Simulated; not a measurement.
All-electron atom: the bohrium ion Bh3+ in [Rn] 5f14 6d4. All-electron calculation, scalar-relativistic Kohn-Sham, BLYP, spin-unpolarised, spherical densities, point nucleus. Program: a radial shooting solver on a logarithmic mesh with Libxc functionals.

Normalised radial functions P(r) = r R(r), r in bohr:

```
   r/bohr * 5p, o 5d, + 6s (the largest magnitude, 1.61, reaches the edge; | marks zero, & curves that meet)
  0.00135                             & +
 0.001572                             &  +
  0.00183                             &  +
 0.002113                             o* +
  0.00246                             o* +
 0.002864                             o* +
 0.003334                             o* +
 0.003882                             o* +
 0.004519                             o *+
 0.005219                             o *+
 0.006075                             o +*
 0.007073                             o +*
 0.008234                             o+  *
 0.009585                             o+   *
  0.01116                             +o   *
  0.01299                            +|o    *
    0.015                           + |o     *
  0.01747                          +  |o      *
  0.02033                          +  | o     *
  0.02367                         +   |  o    *
  0.02756                         +   |   o   *
  0.03208                         +   |    o *
  0.03705                          +  |    *o
  0.04313                           + |  *   o
  0.05021                            *+        o
  0.05845                        *    |  +      o
  0.06805                     *       |    +    o
  0.07922                  *          |     +   o
  0.09149                  *          |     + o
   0.1065                   *         |   +o
    0.124                        *    +o
   0.1444                         &   | *
    0.168                   o  +      |        *
   0.1956                o    +       |              *
   0.2259               o       +     |               *
    0.263                 o         + |           *
   0.3062                        o    |   &
   0.3565                     *       |   o     +
    0.415          *                  |          + o
   0.4831   *                         |       +           o
   0.5624  *                          |+                      o
   0.6495     *                +      |                       o
   0.7562           *  +              |                    o
   0.8803          +       *          |               o
    1.025         +             *     |         o
    1.193            +             *  |     o
    1.389                +           *|  o
    1.604                    +        *o
    1.867                        +    *o
    2.174                           + &
    2.531                            +&
    2.946                             &
     3.43                             &
    3.961                             &
    4.611                             &
    5.368                             &
    6.249                             &
```

5p: eigenvalue -419.02 eV, 3 radial nodes at r = 0.0486, 0.139, 0.322 bohr, <r> = 0.570 bohr, 90 % of the charge inside 0.807 bohr. 5d: eigenvalue -234.12 eV, 2 radial nodes at r = 0.127, 0.336 bohr, <r> = 0.649 bohr, 90 % of the charge inside 0.938 bohr. 6s: eigenvalue -126.96 eV, 5 radial nodes at r = 0.0112, 0.0486, 0.126, 0.275, 0.577 bohr, <r> = 1.05 bohr, 90 % of the charge inside 1.48 bohr.

Run time: the run behind this took 0.2 s on one thread (processor not recorded).
